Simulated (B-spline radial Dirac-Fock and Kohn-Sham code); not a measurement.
The computed values come from a radial finite-basis atomic code: multi-electron Dirac-Fock with separately optimised hole states, Breit and Lamb-shift corrections added in first order. No correlation.

Q: Identify the element and charge state from the binding energies below (tabulated ground configuration; the least bound level is included).

| level | binding energy (eV) |
| --- | --- |
| K | 21489.0 |
| L1 | 3482.5 |
| L3 | 3113.7 |
| M1 | 948.7 |
| M2 | 851.0 |
| M3 | 829.9 |
| M4,5 | 661.1 |

A: Tc¹⁶⁺: Z = 43 with 27 electrons, [Ar] 3d9. The hydrogen-like estimate √(E/Ry) = 39.7 for the K level lies 3.3 below Z (screening lowers it, relativity raises it); the outermost level, at 661.1 eV, fixes the charge.

Q: Identify the element and charge state from the binding energies below (tabulated ground configuration; the least bound level is included).

```tsv
level	binding energy (eV)
K	44700.2
L1	8235.7
L2	7830.7
M3	2334.9
M4	2046.7
M5	2023.5
N1	1191.8
```

A: Nd³⁰⁺: Z = 60 with 30 electrons, [Ar] 3d10 4s2. The hydrogen-like estimate √(E/Ry) = 57.3 for the K level lies 2.7 below Z (screening lowers it, relativity raises it); the outermost level, at 1191.8 eV, fixes the charge.

Q: An atom or ion in its tabulated ground configuration has these computed binding energies (the last is its least bound level). Which is it?

```
level  binding energy (eV)
   2s              19885.7
2p3/2              16441.9
   3s               6284.8
3d3/2               4818.6
   4s               2703.5
4p1/2               2557.9
   4d               2112.1
```

A: Rn⁴¹⁺: Z = 86 with 45 electrons, [Kr] 4d9.
